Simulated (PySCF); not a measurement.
Intended: COS (SMILES O=C=S), singlet, geometry from GFN2-xTB, CCSD/def2-SVP (PySCF).

PySCF was given this input:
```python
from pyscf import gto, scf, cc

mol = gto.Mole()
mol.atom = '''
    O    -0.000000   -0.000000   -1.666869
    C    -0.000000   -0.000000   -0.512825
    S     0.000000    0.000000    1.025744
'''
mol.basis = 'def2-svp'
mol.charge = 0
mol.spin = 0
mol.verbose = 4
mol.build()

mf = scf.RHF(mol)
mf.kernel()

mycc = cc.CCSD(mf)
mycc.max_cycle = 3
mycc.kernel()
print('E(CCSD) = %.10f' % mycc.e_tot)
mf.analyze()
```

The log (banner, timings and long lists left out):

```
cycle = 1  E_corr(CCSD) = -0.432132693059911  dE = 0.0153617785  norm(t1,t2) = 0.0802645
cycle = 2  E_corr(CCSD) = -0.45163821511465  dE = -0.0195055221  norm(t1,t2) = 0.0294895
cycle = 3  E_corr(CCSD) = -0.449406562524976  dE = 0.00223165259  norm(t1,t2) = 0.0164639
CCSD not converged
E(CCSD) = -510.5109698123781  E_corr = -0.449406562524976
E(CCSD) = -510.5109698124
**** SCF Summaries ****
Total Energy =                        -510.061563249853066
Nuclear Repulsion Energy =              80.184093503498502
One-electron Energy =                 -862.033805795403850
Two-electron Energy =                  271.788149042052225
Two-electron Coulomb Energy =          310.176428797083020
DFT Exchange-Correlation Energy =      -38.388279755030794
HOMO-LUMO gap [eV] =                    14.959776900808155
**** MO energy ****
MO #1   energy= -91.952731509219   occ= 2
MO #2   energy= -20.6515429536303  occ= 2
MO #3   energy= -11.4366243856979  occ= 2
MO #4   energy= -8.9921045978107   occ= 2
MO #5   energy= -6.68073403542854  occ= 2
MO #6   energy= -6.67628205793841  occ= 2
MO #7   energy= -6.67628205793835  occ= 2
MO #8   energy= -1.49153405655161  occ= 2
MO #9   energy= -1.09999733747875  occ= 2
MO #10  energy= -0.769454238198437 occ= 2
MO #11  energy= -0.662720387477811 occ= 2
MO #12  energy= -0.662720387477804 occ= 2
MO #13  energy= -0.633859589124163 occ= 2
MO #14  energy= -0.421082932141267 occ= 2
MO #15  energy= -0.421082932141254 occ= 2
MO #16  energy= 0.128678733428186  occ= 0
MO #17  energy= 0.12867873342819   occ= 0
MO #18  energy= 0.240796137349852  occ= 0
MO #19  energy= 0.323139055086855  occ= 0
MO #20  energy= 0.56580200511197   occ= 0
MO #21  energy= 0.643384429304292  occ= 0
MO #22  energy= 0.643384429304299  occ= 0
MO #23  energy= 0.694377759217945  occ= 0
 ** Mulliken pop on meta-lowdin orthogonal AOs  **
 ** Mulliken pop  **
 ** Mulliken atomic charges  **
charge of    0O =     -0.33161
charge of    1C =      0.39894
charge of    2S =     -0.06734
Dipole moment(X, Y, Z, Debye): -0.00000,  0.00000,  0.74045
```

Task: What went wrong, and how is it mended?

Result: mycc.max_cycle is too small. The run doesn't converge: `CCSD not converged`. Mend: leave the default.
```diff
 mycc = cc.CCSD(mf)
-mycc.max_cycle = 3
 mycc.kernel()
```
The mended run converges to -510.51284 Eh.
